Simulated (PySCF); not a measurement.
# `C[Se]c1ccc(B(C)C)s1`, C₇H₁₁BSSe

Geometry:
```
atom   x (Å)   y (Å)   z (Å)
  C1  -4.303   0.312   0.156
 Se2  -3.696  -0.777  -1.325
  C3  -1.845  -0.683  -1.000
  C4  -0.868  -1.300  -1.766
  C5   0.429  -1.047  -1.278
  C6   0.477  -0.246  -0.145
  B7   1.693   0.238   0.669
  C8   1.519   1.160   1.934
  C9   3.139  -0.216   0.217
 S10  -1.148   0.191   0.303
 H11  -5.399   0.342   0.085
 H12  -4.009  -0.141   1.113
 H13  -3.902   1.331   0.075
 H14  -1.091  -1.908  -2.644
 H15   1.333  -1.445  -1.744
 H16   2.016   0.694   2.804
 H17   2.063   2.106   1.765
 H18   0.485   1.406   2.217
 H19   3.319   0.014  -0.846
 H20   3.948   0.238   0.809
 H21   3.232  -1.312   0.308
```

Theory: PySCF 2.14.0, TDDFT CAM-B3LYP/def2-SVPD excited states, vertical, gas phase. Geometry: PBE0-D3(BJ)/def2-SVP.

The calculation is non-relativistic, which matters for the atoms heavier than Zn.

(1) How strongly do the lowest singlets absorb one photon, and two photons of half the energy?

Answers

(1) δ for parallel linear polarisation; σ at the peak of a Lorentzian of half width 0.1 eV, single beam; Ω is circular over linear.
```
state  E (eV)      f  photon λ (nm)  δ (au)  σ (GM)     Ω                                main
   S1    4.17  0.403            595    1790   11.41  0.73                      HOMO→LUMO 0.95
   S2    4.46  0.000            556    11.6    0.08  1.49                    HOMO→LUMO+1 0.77
   S3    5.17  0.031            479     188    1.85  0.78  HOMO−1→LUMO 0.84, HOMO→LUMO+4 0.10
   S4    5.43  0.018            457     179    1.93  1.50  HOMO→LUMO+3 0.58, HOMO→LUMO+2 0.23
   S5    5.69  0.003            436    3.46    0.04  1.49  HOMO→LUMO+2 0.43, HOMO→LUMO+3 0.22
   S6    5.85  0.061            424     503    6.30  0.64  HOMO→LUMO+4 0.66, HOMO−2→LUMO 0.19
```

Among these, the strongest one-photon state is S1, the strongest two-photon state S1, with a dipole change of 5.0 D (relaxed, norm of the difference vector).

The PySCF run behind this (21 atoms in its input) needed 3.2 min on one thread of Arm Neoverse V2. The host was shared with other jobs, which can slow a run.
